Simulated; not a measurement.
La(3-CNacac)3 (C₁₈H₁₈LaN₃O₆). Total charge 0; singlet. Geometry PBE-D4/def2-SVP.

```
atom    x (Å)    y (Å)    z (Å)
 La1   0.0044   0.0010  -0.0027
  O2   1.9326   1.4638   0.1491
  C3   2.5596   2.1739   0.9985
  C4   3.7778   2.9292   0.5273
  C5   2.1618   2.2855   2.3760
  C6   2.9431   3.1124   3.2375
  N7   3.5866   3.7926   3.9504
  C8   1.0210   1.6108   2.9344
  C9   0.7009   1.8063   4.3958
 O10   0.2600   0.8517   2.2539
 H11   3.6530   4.0181   0.6995
 H12   4.6737   2.6281   1.1085
 H13   3.9436   2.7355  -0.5473
 H14   0.5366   2.8802   4.6203
 H15  -0.1997   1.2243   4.6608
 H16   1.5552   1.4883   5.0283
 O17   1.0876  -1.3886  -1.6694
 C18   1.4415  -2.5958  -1.8593
 C19   2.1188  -2.9377  -3.1634
 C20   1.2260  -3.6390  -0.8930
 C21   1.6663  -4.9574  -1.2162
 N22   2.0274  -6.0457  -1.4812
 C23   0.5926  -3.4284   0.3808
 C24   0.4234  -4.6013   1.3146
 O25   0.1639  -2.2938   0.7652
 H26   3.1269  -3.3633  -2.9798
 H27   1.5503  -3.7207  -3.7062
 H28   2.2024  -2.0310  -3.7887
 H29   1.4072  -5.0523   1.5584
 H30  -0.0787  -4.2703   2.2410
 H31  -0.1699  -5.4039   0.8299
 O32  -1.0149   1.3903  -1.7094
 C33  -2.1618   1.7694  -2.1089
 C34  -2.2258   2.7012  -3.2938
 C35  -3.3884   1.3539  -1.4837
 C36  -4.6169   1.8445  -2.0191
 N37  -5.6311   2.2490  -2.4581
 C38  -3.4470   0.4716  -0.3495
 C39  -4.7948   0.1024   0.2192
 O40  -2.4120  -0.0208   0.2027
 H41  -2.8215   2.2499  -4.1137
 H42  -2.7438   3.6442  -3.0225
 H43  -1.2038   2.9219  -3.6498
 H44  -5.4256  -0.3837  -0.5533
 H45  -4.6624  -0.5775   1.0794
 H46  -5.3462   1.0110   0.5376
```

In the def2 sets La takes a core potential; there is no spin–orbit coupling. Single mean-field runs in def2-SVP, def2-TZVP are fitted with def2-universal-jkfit.

Problem. Estimate the orbital energies around the gap (eV) with PBE-D4/def2-SVP, PBE-D4/def2-TZVP, PBE0-D4/def2-SVP, PBE0-D4/def2-TZVP, r2SCAN0-D4/def2-TZVP.

Solution. 
```tsv
orbital	PBE-D4/def2-SVP	PBE-D4/def2-TZVP	PBE0-D4/def2-SVP	PBE0-D4/def2-TZVP	r2SCAN0-D4/def2-TZVP
HOMO−9	-8.20	-8.32	-9.67	-9.72	-9.92
HOMO−8	-7.71	-7.85	-9.45	-9.54	-9.79
HOMO−7	-7.47	-7.62	-9.20	-9.29	-9.55
HOMO−6	-7.47	-7.62	-9.20	-9.29	-9.55
HOMO−5	-6.58	-6.70	-8.19	-8.24	-8.46
HOMO−4	-6.58	-6.69	-8.19	-8.24	-8.46
HOMO−3	-6.45	-6.56	-8.05	-8.10	-8.32
HOMO−2	-6.16	-6.30	-7.25	-7.33	-7.48
HOMO−1	-6.16	-6.30	-7.25	-7.33	-7.48
HOMO	-6.07	-6.21	-7.15	-7.24	-7.39
LUMO	-2.96	-3.10	-2.09	-2.19	-2.10
LUMO+1	-2.96	-3.10	-2.09	-2.19	-2.10
LUMO+2	-2.78	-2.92	-1.88	-1.99	-1.90
LUMO+3	-1.49	-1.65	-0.57	-0.67	-0.54
LUMO+4	-1.49	-1.65	-0.57	-0.67	-0.54
LUMO+5	-1.16	-1.32	-0.32	-0.47	-0.23
```

Wall-clock times with 46 atoms in the input: PBE-D4/def2-SVP single point, 4.7 s; PBE0-D4/def2-SVP single point, 6 s; PBE0-D4/def2-TZVP single point, 8.5 s; PBE-D4/def2-TZVP single point, 9.5 s; r2SCAN0-D4/def2-TZVP single point, 14 s. They ran on one NVIDIA H100 GPU, with 2 threads of AMD EPYC 7R13. Launch command: `dft run in.yaml --threads 2 --pin off --events-out ev --progress --plain --max-ram 32768MiB --backend cuda --devices 0, --max-vram 18GiB`. This isn't a like-for-like benchmark. The hosts and some GPUs were shared, and the program was a development build.
